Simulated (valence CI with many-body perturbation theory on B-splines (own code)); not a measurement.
**Run record, Ra15+**

Calculated by valence CI with perturbative core correlation (CI+MBPT): five valence electrons over a frozen Dirac-Fock core [Xe] 4f14, a basis of 6 s, 6 p, 5 d, 5 f, 1 g functions for each j, with the one-electron correlation potential Σ1 (screened to all orders), the two-electron term Σ2, the three-electron term Σ3, Breit, model QED; selected single and double excitations, second order for the rest, scaled by the run's own slope (own B-spline code, finite nucleus).

Command, and the settings that its task file holds:

```sh
python run_cv.py task.json out
```

```
atom Ra  Z=88  mass_number=226  rms_radius_fm=5.7211
core [Xe] 4f14
valence 5d5
avg = 1
basis = S
breit = 1
cap = 10000
capref = 1200
cscale = 1
de = 0.0
dress = 0
eps = 2e-08
extrap = 1
h = 0.27
hh = 1
l2 = 3
lcore = 6
maxit = 60
n2 = 5
natural = 1
nlev = 21
nno = [3, 3, 3, 3, 1]
nroot = 26
nsp = [3, 3, 2, 2, 0]
pt2 = 1
qed = 1
rpa = 1
s1 = 1
s2 = 3
s3 = 1
screen = 1
tol = 2e-05
whole = 1
```

It took 89 s on 1 thread of Arm Neoverse V1 (shared host).

Log. The first blocks belong to the next ion, which gives the ionisation energy. Fields: 2J, parity (1 odd), roots, reference size, generating configurations, candidates as configurations/state functions, variational space P, stored matrix elements, Davidson steps; e2 is the range of second-order energies in hartree. The first line gives the box (bohr), its intervals, the orbitals and the steps of their self-consistent field. Window is the range of levels sought, series limit the energy at which the first omitted orbital would enter, core excitation an estimate of the first excitation out of the core, left out the lowest levels not solved, and shifts from estimates the range by which levels moved from their first estimate, all in cm⁻¹.

```
rmax 11.8 intervals 62 orbitals 40 references ['5d5', '5d4 6s', '5d4 5f', '5d4 6p'] scf 6 t 2.1
2J=0 par=0 roots 2 ref 7 generators 4 cand 1152/2061 P 584/999 nnz 0 it 0
2J=0 par=0 roots 2 ref 7 generators 15 cand 6361/15144 P 1094/2094 nnz 0 it 5
   second order: generators 26 cand 9177/21423 e2 -0.00001 -0.00001
reference levels 626, estimated 33, window 133375 1/cm; series limit 1460815, core excitation 653349
2J=5 par=0 roots 7 ref 24 generators 7 cand 3219/74418 P 325/3510 nnz 3e+06 it 4
2J=5 par=0 roots 7 ref 24 generators 32 cand 12730/344527 P 817/10000 nnz 2.2e+07 it 7
   second order: generators 63 cand 18454/552869 e2 -0.00067 -0.00031
2J=7 par=0 roots 5 ref 20 generators 4 cand 2874/69840 P 261/3511 nnz 3.3e+06 it 4
2J=7 par=0 roots 5 ref 20 generators 21 cand 12747/369384 P 737/9974 nnz 2.3e+07 it 7
   second order: generators 42 cand 18511/601279 e2 -0.00068 -0.00042
2J=11 par=0 roots 3 ref 7 generators 4 cand 2650/63140 P 346/3463 nnz 2.9e+06 it 4
2J=11 par=0 roots 3 ref 7 generators 25 cand 11544/271436 P 970/10000 nnz 2.2e+07 it 6
   second order: generators 50 cand 17892/518402 e2 -0.00022 -0.00020
2J=3 par=0 roots 5 ref 19 generators 4 cand 3519/86597 P 369/3475 nnz 2.8e+06 it 5
2J=3 par=0 roots 5 ref 19 generators 22 cand 12678/267244 P 968/9984 nnz 2e+07 it 7
   second order: generators 47 cand 18600/425256 e2 -0.00042 -0.00027
2J=9 par=0 roots 4 ref 14 generators 3 cand 1300/14525 P 291/3487 nnz 3e+06 it 5
2J=9 par=0 roots 4 ref 14 generators 20 cand 12620/347473 P 787/9992 nnz 2.3e+07 it 8
   second order: generators 43 cand 17775/570495 e2 -0.00048 -0.00035
2J=1 par=0 roots 3 ref 13 generators 3 cand 1146/6140 P 575/3495 nnz 2.9e+06 it 4
2J=1 par=0 roots 3 ref 13 generators 19 cand 12368/144938 P 1514/10000 nnz 1.5e+07 it 5
   second order: generators 42 cand 16709/213714 e2 -0.00008 -0.00005
2J=13 par=0 roots 1 ref 3 generators 1 cand 838/6197 P 389/3474 nnz 3.5e+06 it 4
2J=13 par=0 roots 1 ref 3 generators 9 cand 8918/185796 P 936/8712 nnz 1.5e+07 it 5
   second order: generators 21 cand 14053/328536 e2 -0.00007 -0.00007
left out: unestimated 194730, estimated 174404, shifts from estimates -138 to 3
operators 6.4
```

The Davidson iterations converged. The settings are bad on purpose, so the numbers may not be properties of the ion.

No measured spectrum was set against this ion. As an estimate, terms of the open shell hold to 2 to 4 % of their energy, and close levels can change places. Only levels of the ground parity were solved; by the run's estimate the other parity begins above the list, which can be wrong where configurations are misplaced.

| Item | Value |
| --- | --- |
| Valence energy | -70.6665 hartree |
| Ionisation energy | 328.69 eV (NIST: 324 ± 3 eV (theoretical)) |
| Reference configurations for the orbitals | 5d5, 5d4 6s, 5d4 5f, 5d4 6p |
| Radial orbitals | 40 |
| Box radius | 11.78 bohr |
| Largest variational space | 10000 |
| Lowest levels | (5d3/2^4 5d5/2) J=5/2 0.0, (5d3/2^3 5d5/2^2) J=5/2 [a] 37171, (5d3/2^3 5d5/2^2) J=7/2 [a] 54110, (5d3/2^3 5d5/2^2) J=11/2 56645, (5d3/2^3 5d5/2^2) J=3/2 [a] 57931, (5d3/2^3 5d5/2^2) J=9/2 62153, (5d3/2^3 5d5/2^2) J=5/2 [b] 66558, (5d3/2^3 5d5/2^2) J=1/2 71597, (5d3/2^3 5d5/2^2) J=7/2 [b] 74199, (5d3/2^2 5d5/2^3) J=5/2 [a] 94824, (5d3/2^3 5d5/2^2) J=3/2 [b] 97535, (5d3/2^2 5d5/2^3) J=7/2 [a] 102260, (5d3/2^2 5d5/2^3) J=11/2 103130, (5d3/2^2 5d5/2^3) J=9/2 [a] 106740 cm⁻¹ |

Levels are named by their leading jj configuration (3d3/2^4 stands for four electrons in 3d with j = 3/2), which in mixed levels can hold well under half, so a name can repeat and another be missing. Letters in brackets count levels of one name in rising energy.
